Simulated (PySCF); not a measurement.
Computed with PBE-D3(BJ)/def2-TZVP run with PySCF. Gas-phase values, no solvent. 

Reference species (SMILES): `C#CF` (neutral, multiplicity 1).

| Quantity | Result |
|---|---|
| dipole moment | 0.46 D |

Changed species: `C#COC` (whole molecule; the reference has whole molecule).

**Question.** What does the change do to the dipole moment?

**Answer.** the dipole moment increases by 1.55 D, to 2.01 D.
